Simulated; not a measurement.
System: trihydroxy(methoxy)silane, CH₆O₄Si (charge 0, singlet). 
Structure (B3LYP-D3(BJ)/def2-TZVP minimum search):
SMILES: CO[Si](O)(O)O
```xyz
12

C      2.1679     0.1378    -0.7755
O      0.7912     0.4715    -0.9006
Si    -0.3771    -0.0120     0.1235
O     -0.7248    -1.6115     0.0844
O      0.1625     0.3062     1.6341
O     -1.7411     0.7785    -0.3119
H      2.7174     0.6934    -1.5347
H      2.5480     0.4076     0.2121
H      2.3250    -0.9318    -0.9374
H     -1.3147    -1.9128    -0.6111
H     -0.2605    -0.1570     2.3610
H     -1.6453     1.6851    -0.6138
```

Basis-set convergence of Hartree-Fock and CCSD(T) correlation energies (hartree) with the program. Correlated levels leave the core frozen unless marked. No spin-orbit coupling. No relativistic terms.

| basis | functions | E(HF) | E(corr, CCSD(T)) |
|---|---|---|---|
| aug-cc-pV(D+d)Z | 201 | -630.01218 | -1.11069 |
| aug-cc-pV(T+d)Z | 423 | ? | ? |

Task: What belongs in the gaps?

Result: 
- aug-cc-pV(T+d)Z, E(HF): -630.13222
- aug-cc-pV(T+d)Z, E(corr, CCSD(T)): -1.34354
